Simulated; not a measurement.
Kinetic energies: the exact non-interacting value of the Kohn-Sham orbitals and orbital-free approximations, as 100 (|E| - |E exact|)/|E exact|, negative where the magnitude is too small. Species: Ce4+ [Xe]; Lr3+ [Rn] 5f14; Hg [Hg]; Sb4+ [Kr] 4d10 5s1. All-electron calculation, non-relativistic Kohn-Sham, r2SCAN, spin-polarised, spherical densities, point nucleus; meta-GGA in the generalised Kohn-Sham scheme. Program: a radial shooting solver on a logarithmic mesh with Libxc functionals. Every spin shell is full or empty, so the densities are truly spherical. Functionals are evaluated on that one density, not self-consistently.

functional          Ce4+     Lr3+       Hg     Sb4+
exact (hartree)  8564.24  33556.2  18408.9  6310.31
Thomas-Fermi       -5.12    -4.24    -4.61    -5.25
von Weizsacker    -60.35   -67.48   -64.58   -58.66
TF + vW           +34.53   +28.28   +30.80   +36.09
TF + vW/9          -0.71    -0.62    -0.68    -0.66
TF + vW/5          +2.81    +2.27    +2.47    +3.02
LC94               +0.02    +0.05    +0.02    +0.08
APBEK              +0.07    +0.06    +0.05    +0.14
revAPBEK           +0.23    +0.18    +0.19    +0.31
Perdew 92          -0.70    -0.62    -0.67    -0.65
Thakkar            -0.66    -0.83    -0.78    -0.56
Pearson            -0.92    -0.75    -0.83    -0.90
LKT               +18.12   +14.49   +15.92   +19.10
PG1               +14.19   +11.27   +12.41   +15.01
DePristo-Kress     -0.15    -0.19    -0.19    -0.08
Ernzerhof          -0.46    -0.44    -0.47    -0.38

Time and hardware: 4 timed runs behind this took 0.28 to 0.46 s of wall time each, on one thread (processor not recorded).
